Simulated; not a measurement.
Input (PBE0/def2-TZVP):

Input:
```yaml
crystal:
  periodic: [false, false, false]
  atoms:
    - {symbol: F, position_ang: [1.72715667, -0.68083241, 0.03696662]}
    - {symbol: S, position_ang: [0.19289089, 0.32406552, 0.04439435]}
    - {symbol: F, position_ang: [-1.42173473, 1.19395524, 0.03332705]}
    - {symbol: F, position_ang: [-0.64833907, -1.08923931, -0.14921696]}
basis:
  gaussian:
    orbitals: def2-TZVP
hamiltonian:
  xc: {name: PBE0}
total_charge: -1
```

Output:

```
WARN dft: RAYON_NUM_THREADS=1 ignored (pool sized by the plan → 1); use --threads N
Functional definition: PBE0
integrals: 0.04 GiB planned
739 factors; their error is unknown
mean field: 0.38 GiB planned
mean field evaluation 1: about -18977.6305 eV, gradient 2.7e1 eV
mean field evaluation 2: about -18976.9464 eV, gradient 3.5e1 eV
mean field evaluation 4: about -18978.9963 eV, gradient 8.6e-1 eV
mean field evaluation 8: about -18979.0597 eV, gradient 1.9e-1 eV
mean field evaluation 16: about -18979.0597 eV, gradient 4.8e-5 eV
mean field -18979.05973858 eV, -697.4675809241 hartree, gradient 1.4e-5 eV, S^2 0.000000; 0 other end points of the search recorded, 0 dependent functions left out
reference -18979.05975188 eV, -697.4675814129 hartree; 22, 22 occupied and 108, 108 virtual orbitals, 739 factors
Total energy: -18979.05975188 eV, -697.4675814129 hartree
```
